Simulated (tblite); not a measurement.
C5H13GaO.
Bonds: C1–C2, C2–C3, C3–C4, C3–C5, C3–O6, O6–Ga7. Hydrogens: H8, H9, H10 on C1; H11, H12 on C2; H13, H14, H15 on C4; H16, H17, H18 on C5; H19, H20 on Ga7.

Computed with GFN2-xTB (tblite), gas phase: L-BFGS steps from a force-field or distance-geometry start until the largest atomic force falls under 0.01 eV/Å.

Step 38: E = -615.9199 eV
```
atom  x, y, z in Å  |  force x, y, z in eV/Å
C1     -1.0892    1.7273   -0.3149   -0.018   0.007  -0.010
C2     -1.1165    0.2407   -0.6450    0.010  -0.014  -0.004
C3     -0.0343   -0.5847    0.0808    0.028   0.009  -0.004
C4     -0.1120   -2.0417   -0.3876    0.000   0.005   0.004
C5     -0.2233   -0.5285    1.5977    0.018   0.004   0.001
O6      1.2565   -0.1016   -0.2376    0.000   0.018   0.001
Ga7     2.5306    0.9950   -0.4813   -0.074  -0.044   0.019
H8     -0.0800    2.1243   -0.4648   -0.030   0.034   0.011
H9     -1.3919    1.9101    0.7134    0.010  -0.004  -0.014
H10    -1.7715    2.2664   -0.9684    0.013   0.000  -0.008
H11    -2.0943   -0.1723   -0.3900    0.016  -0.019  -0.008
H12    -0.9602    0.1106   -1.7193    0.012   0.016  -0.002
H13     0.6339   -2.6304    0.1409   -0.001  -0.014  -0.021
H14     0.0951   -2.0987   -1.4539   -0.011   0.002   0.006
H15    -1.0987   -2.4509   -0.1899   -0.007  -0.025  -0.010
H16     0.5597   -1.1144    2.0745   -0.004  -0.003   0.023
H17    -1.1926   -0.9306    1.8815    0.006   0.023  -0.008
H18    -0.1386    0.5002    1.9404    0.014  -0.004   0.039
H19     3.8395    0.2482   -0.7808   -0.001  -0.002  -0.004
H20     2.3826    2.5418   -0.3987    0.021   0.012  -0.011
```

Step 39: E = -615.9204 eV
```
atom  x, y, z in Å  |  force x, y, z in eV/Å
C1     -1.0911    1.7287   -0.3147   -0.016  -0.011  -0.010
C2     -1.1159    0.2416   -0.6445    0.009  -0.021  -0.007
C3     -0.0338   -0.5843    0.0813    0.011  -0.006  -0.006
C4     -0.1120   -2.0425   -0.3871    0.002   0.014   0.001
C5     -0.2235   -0.5286    1.5985    0.018   0.004  -0.007
O6      1.2568   -0.1012   -0.2369   -0.008   0.004   0.004
Ga7     2.5319    0.9928   -0.4802   -0.072  -0.013   0.014
H8     -0.0820    2.1272   -0.4643   -0.041   0.032   0.013
H9     -1.3947    1.9101    0.7138    0.012   0.002  -0.021
H10    -1.7746    2.2651   -0.9697    0.022   0.001   0.004
H11    -2.0933   -0.1734   -0.3910    0.018  -0.012  -0.007
H12    -0.9589    0.1127   -1.7188    0.015   0.013  -0.003
H13     0.6362   -2.6300    0.1407   -0.022  -0.007  -0.031
H14     0.0941   -2.0992   -1.4542   -0.011   0.004   0.020
H15    -1.0990   -2.4533   -0.1897    0.023  -0.010  -0.005
H16     0.5573   -1.1182    2.0751   -0.014   0.000   0.022
H17    -1.1954   -0.9270    1.8802    0.021   0.028  -0.006
H18    -0.1343    0.4996    1.9418    0.009  -0.010   0.037
H19     3.8411    0.2498   -0.7823    0.009  -0.016  -0.004
H20     2.3860    2.5407   -0.4009    0.016   0.006  -0.009
```

**Question.** Estimate the geometry and energy of step 40. (The exact step hangs on the optimiser's Hessian estimate; all steps are aligned on step 39, rigid shifts and turns removed.)

**Answer.** E = -615.9209 eV, largest force 0.051 eV/Å
```
atom  x, y, z in Å  |  force x, y, z in eV/Å
C1     -1.0934    1.7298   -0.3144   -0.009  -0.026  -0.007
C2     -1.1152    0.2422   -0.6442    0.006  -0.019  -0.010
C3     -0.0331   -0.5839    0.0817   -0.013  -0.019  -0.001
C4     -0.1117   -2.0429   -0.3866    0.003   0.016  -0.002
C5     -0.2236   -0.5286    1.5991    0.015   0.004  -0.008
O6      1.2568   -0.1005   -0.2361   -0.016  -0.015   0.006
Ga7     2.5321    0.9900   -0.4790   -0.042   0.024   0.003
H8     -0.0851    2.1307   -0.4633   -0.042   0.027   0.012
H9     -1.3976    1.9100    0.7140    0.008   0.006  -0.021
H10    -1.7775    2.2639   -0.9706    0.022   0.003   0.011
H11    -2.0921   -0.1749   -0.3923    0.016  -0.007  -0.006
H12    -0.9575    0.1151   -1.7186    0.019   0.006  -0.006
H13     0.6386   -2.6295    0.1399   -0.035  -0.003  -0.035
H14     0.0931   -2.0995   -1.4541   -0.009   0.008   0.024
H15    -1.0985   -2.4560   -0.1894    0.044   0.006   0.001
H16     0.5538   -1.1226    2.0762   -0.022   0.002   0.018
H17    -1.1985   -0.9220    1.8785    0.033   0.030  -0.002
H18    -0.1291    0.4990    1.9440    0.005  -0.016   0.031
H19     3.8430    0.2510   -0.7841    0.007  -0.024  -0.002
H20     2.3901    2.5395   -0.4036    0.010  -0.003  -0.006
```

The energy changes by -0.0005 eV. The first-order estimate −F·Δx gives -0.0007 eV and the mean of the old and new forces, exact on a quadratic surface, -0.0005 eV. The step makes an angle of 71° with the force vector and moves no atom by more than 0.006 Å.

The cost below is that of the whole relaxation. The run took 1.0 s wall on an Arm Neoverse N1 with one thread, shared host with 64 logical CPUs at a one-minute load of 52.
